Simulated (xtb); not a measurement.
The xtb input:
```
$ xtb mol.xyz --gfn 2 --chrg 2 --uhf 2 --json

# file mol.xyz
20

C     -0.70828786    -1.71453506    -0.20008818
C      0.70628698    -1.71604758    -0.19410523
C      1.51785443    -0.59492883    -0.59285083
C      1.51405403     0.59168699     0.60567432
C      0.70828786     1.71453506     0.20008818
C     -0.70628698     1.71604758     0.19410523
C     -1.51785443     0.59492883     0.59285083
C     -1.51405403    -0.59168699    -0.60567432
H     -1.19959199    -2.50912615     0.34426658
H      1.19126860    -2.51168255     0.35437875
H      1.15724154    -0.09450629    -1.48685965
H      2.56158258    -0.86991102    -0.71728077
H      2.55727795     0.86443772     0.73893104
H      1.14482246     0.09204483     1.49659626
H      1.19959199     2.50912615    -0.34426658
H     -1.19126860     2.51168255    -0.35437875
H     -1.15724154     0.09450629     1.48685965
H     -2.56158258     0.86991102     0.71728077
H     -1.14482246    -0.09204483    -1.49659626
H     -2.55727795    -0.86443772    -0.73893104
```

**Question.** What is the computed total energy (GFN2-xTB (xtb 6.7.1))?

**Answer.** -22.0149 Eh

**Question.** What partial charges in atom order does GFN2-xTB give?

**Answer.** C1 0.03, C2 0.03, C3 -0.06, C4 -0.06, C5 0.03, C6 0.03, C7 -0.06, C8 -0.06, H9 0.18, H10 0.18, H11 0.16, H12 0.19, H13 0.19, H14 0.16, H15 0.18, H16 0.18, H17 0.16, H18 0.19, H19 0.16, H20 0.19
